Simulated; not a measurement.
Reactions of GaH5O2SSi, SMILES `[OH][Ga]([SH])[O][SiH3]`.

Calculated with an electronic-structure code (gas phase, PBE0-D4/def2-TZVP geometries, no zero-point term in ΔE). CBS: MP2 limit from def2 TZ/QZ plus the TZ coupled-cluster correction, frozen cores. DFT in def2-TZVPP. For As, Ga, Ge outer-core shells are correlated without core-valence functions, which leaves a few kJ/mol of doubt a bond. Scalar relativity is left out up to krypton. Each species was taken in one conformer, which may not be the lowest.

```json
{"reaction": "`[OH][Ga]([SH])[O][SiH3]` + `N=[C]1[CH2][GeH2]1` → `[SiH3]/N=[C]1/[CH2][GeH2]1` + `[OH][Ga]([OH])[SH]`", "CCSD(T)/CBS(def2) (kJ/mol)": "?"}
{"reaction": "`[OH][Ga]([SH])[O][SiH3]` + `[SiH3]C[AsH2]` → `[SiH3]C[AsH][SiH3]` + `[OH][Ga]([OH])[SH]`", "CCSD(T)/CBS(def2) (kJ/mol)": "73"}
{"reaction": "`[OH][Ga]([SH])[O][SiH3]` + `NN[SiH3]` → `NN([SiH3])[SiH3]` + `[OH][Ga]([OH])[SH]`", "CCSD(T)/CBS(def2) (kJ/mol)": "45"}
{"reaction": "`[OH][Ga]([SH])[O][SiH3]` + `[OH][GeH2][SiH3]` → `[SiH3][O][GeH2][SiH3]` + `[OH][Ga]([OH])[SH]`", "CCSD(T)/CBS(def2) (kJ/mol)": "-4"}
{"reaction": "`[OH][Ga]([SH])[O][SiH3]` + `[SiH3][GaH][SH]` → `[SiH3][S][GaH][SiH3]` + `[OH][Ga]([OH])[SH]`", "CCSD(T)/CBS(def2) (kJ/mol)": "39"}
```

(1) Fill in the missing values. (Best estimate.)

Largest T1 diagnostic: 0.014, for `[SiH3]/N=[C]1/[CH2][GeH2]1`.

Answers

(1) The program gave: `[OH][Ga]([SH])[O][SiH3]` + `N=[C]1[CH2][GeH2]1` → `[SiH3]/N=[C]1/[CH2][GeH2]1` + `[OH][Ga]([OH])[SH]`: +48.1 kJ/mol.

Wall times of runs on species here (7 to 13 atoms): PBE0-D4/def2-TZVPP single point (12 runs), 1.6 to 6 s each; PBE0-D4/def2-TZVP vibrational analysis (8 runs), 46 s to 3.5 min each. They ran on 2 to 4 threads of various AMD EPYC, Arm Neoverse and Intel Xeon processors (where recorded). Some hosts were shared, and the program was a development build.
